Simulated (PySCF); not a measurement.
Calculation: PySCF 2.14.0 with PBE-D3(BJ)/def2-TZVP // PBE0-D3(BJ)/def2-TZVP. Gas-phase values, no solvent. 

Reference species (SMILES): `C[Si](=C)C` (neutral, multiplicity 1).

```
Quantity         Result
-------------  --------
dipole moment    1.95 D
HOMO–LUMO gap   3.96 eV
HOMO           -4.93 eV
```

Changed species: `C[SiH]1CC1`.

Predict the effect on the dipole moment, HOMO–LUMO gap and HOMO.

the dipole moment drops by 1.15 D, to 0.80 D; the HOMO–LUMO gap goes up by 1.62 eV, to 5.58 eV; the HOMO falls by 0.59 eV, to -5.52 eV.
